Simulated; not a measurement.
The structure below was handed to an optimiser as a first guess. [Si(Me)2]+ (intended: bonds 6 C–H, 2 C–Si), torsions set: C2-Si1-C6-H7 = 60 deg, C6-Si1-C2-H3 = 120 deg.

```xyz
9

Si    -0.0037     0.0018     1.2643
C      0.5971     1.3479     0.0198
H      0.0400     2.2727     0.1657
H      0.4980     1.0643    -1.0294
H      1.6450     1.5856     0.1994
C     -0.6064    -1.3545     0.0361
H      0.2142    -1.6873    -0.6012
H     -1.4044    -0.9987    -0.6169
H     -0.9799    -2.2320     0.5623
```
Charge +1, spin multiplicity 2.

Calculation: PBE0/def2-TZVP, unrestricted as run.

After 7 energy evaluations the energy has fallen by 12.2 kcal/mol and the intended bonds are there. The end point (Cs): first-order saddle, 63i cm⁻¹. The set torsions now read 58, 120°. The lowest imaginary mode moves mainly H3, H5, H4. The symmetry of the start probably held the run here.
Displaced along the imaginary mode, the structure relaxes by a further 0.11 kcal/mol and now the bonds are those of the previous point (now against before: another conformation, C–Si–C–H torsions 42/43/74/166° against 1/57/58/120/123/180°). The end point (C2): minimum. The set torsions now read 42, 166°.

Final geometry:
Bonds (Å): Si1–C2 1.833, Si1–C6 1.833, C2–H3 1.090, C2–H4 1.097, C2–H5 1.101, C6–H7 1.097, C6–H8 1.101, C6–H9 1.090; angles (°): C2–Si1–C6 121.1, Si1–C2–H3 113.1, Si1–C2–H4 109.1, Si1–C2–H5 106.8, H3–C2–H4 110.7, H3–C2–H5 108.9, H4–C2–H5 108.0, Si1–C6–H7 109.2, Si1–C6–H8 106.7, Si1–C6–H9 113.1, H7–C6–H8 108.0, H7–C6–H9 110.8, H8–C6–H9 108.8.

At the end point <S²> = 0.75. Bonds are judged by distance (1.2 times the sum of covalent radii, 1.32 for bridging hydrogen, 1.5 where pieces are held stiffly; atoms across a flat four-ring of two O, N, S or halogen bridges, and doubly bridged s-block atoms, are not joined).
